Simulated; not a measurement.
The seaborgium ion Sg+, 105 electrons, occupied as [Rn] 5f14 6d3 7s2.

Method: scalar-relativistic Kohn-Sham, BP86, spin-unpolarised, spherical densities, finite nucleus; Fermi nuclear charge, rms radius 5.97 fm (estimated from 0.836 A^(1/3) + 0.57 fm); computed with a radial shooting solver on a logarithmic mesh with Libxc functionals.

Energy parts (eV):
part                       energy
total                 -1100907.35
kinetic                1394679.59
electron-nucleus      -2877156.21
Hartree                 398367.19
exchange-correlation    -16797.93

Orbitals (lengths in bohr, moments of r in powers of bohr; r(90%) holds 90 % of the orbital's charge):
orbital	occ.	eigenvalue (eV)	<1/r>	r(90%)	<r^2>	<r^4>
1s	2	-165724.7	163.2	0.0205	0.0001702	8.797e-08
2s	2	-32856.76	38.56	0.0718	0.002492	0.00001112
2p	6	-25614.37	29.09	0.0734	0.002455	0.00001216
3s	2	-8668.390	13.93	0.174	0.01609	0.0003926
3p	6	-6718.093	11.35	0.189	0.01853	0.0005378
3d	10	-5389.516	10.31	0.179	0.01569	0.0004270
4s	2	-2397.878	6.108	0.362	0.07227	0.007438
4p	6	-1765.052	5.115	0.403	0.08871	0.01138
4d	10	-1258.755	4.596	0.425	0.09568	0.01387
4f	14	-767.2587	4.250	0.421	0.08818	0.01322
5s	2	-588.2355	2.864	0.712	0.2861	0.1138
5p	6	-381.4416	2.389	0.821	0.3766	0.2005
5d	10	-202.6245	2.023	0.957	0.4963	0.3657
6s	2	-99.9131	1.245	1.53	1.301	2.410
6p	6	-49.5507	0.9524	1.96	2.095	6.533
5f	14	-39.0543	1.522	1.33	0.8803	1.440
7s	2	-14.3662	0.4513	4.01	8.684	112.0
6d	3	-12.0006	0.5934	3.31	5.427	51.93
7p	0	-6.9408	0.3154	5.73	17.40	465.3

The highest occupied level is 6d at -12.001 eV. The electron density at the nucleus is 2.342e+07 e/bohr^3 (large components only). Summed over all electrons, <r^2> = 72.13 bohr^2, which gives a Langevin (diamagnetic) susceptibility term of -57.1 x 10^-6 cm^3/mol. The density falls to 0.001 e/bohr^3 at r = 4.45 bohr.

The calculation behind this needed 0.22 s on one thread (processor not recorded).
